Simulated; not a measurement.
Reactions of CH₆BFSSi (`FC[SiH2]BS`).

Computed with an electronic-structure code on PBE0-D4/def2-TZVP structures; ΔE is electronic, products minus reactants. CBS: MP2 limit from def2 TZ/QZ plus the TZ coupled-cluster correction, frozen cores. This one scheme is used for every species. One conformer a species, not always the lowest.

```tsv
reaction	CCSD(T)/CBS(def2) (kcal/mol)
`FC[SiH2]BS` + H₂S → `FC[SiH2]S` + `BS`	-17.4
`FC[SiH2]BS` + SiH₄ → `FC[SiH2][SiH3]` + `BS`	?
`FC[SiH2]BS` + H₂S → `SBS` + `FC[SiH3]`	-20.5
`FC[SiH2]BS` + NH₃ → `NBS` + `FC[SiH3]`	-29.0
`FC[SiH2]BS` + H₂O → `OBS` + `FC[SiH3]`	-30.2
```

(1) Fill in the missing values. (Best estimate.)

Largest T1 diagnostic: 0.015, for `BS`.

Answers

(1) Computed: `FC[SiH2]BS` + SiH₄ → `FC[SiH2][SiH3]` + `BS`: -3.1 kcal/mol.

Wall-clock times of runs on species here: PBE0-D4/def2-TZVP vibrational analysis (10 runs), 0.8 s to 1.8 min each. They ran on 2 threads of AMD EPYC 7R13 or Arm Neoverse V2 (where recorded). Some shared hosts; development build.
